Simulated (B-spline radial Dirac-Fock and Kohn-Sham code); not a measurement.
# U⁷⁺: scattering cross sections and density moments

System: U⁷⁺, configuration [Xe] 4f14 5d10 6s2 6p5.

Calculated with a radial B-spline solver, using configuration-average Dirac-Fock orbitals.

* Sum of ⟨r⟩: 39.54 bohr
* Sum of ⟨r²⟩: 36.83 bohr²
* Sum of ⟨1/r⟩: 783.06 per bohr
* Langevin diamagnetic susceptibility: -29.2 × 10⁻⁶ cm³/mol
* Lamb shielding (α²/3)Σ⟨1/r⟩: 13900 ppm

Coherent scattering is the Thomson cross section weighted by f₀², without anomalous dispersion; incoherent scattering is Klein-Nishina weighted by S. The Lamb formula is the non-relativistic shielding expression. Electron correlation is left out.

```
hν (keV)  coherent (b)  incoherent (b)  incoherent per electron (b)
       1          4710          0.5420                      0.00638
       2          4450           1.889                       0.0222
      10          2144           13.52                        0.159
 17.4793          1236           20.40                        0.240
      20          1055           22.06                        0.260
      30         622.8           26.88                        0.316
      50         302.3           31.90                        0.375
    1000         1.461           17.72                        0.208
```

Incoherent scattering overtakes coherent scattering between 50 and 1000 keV.
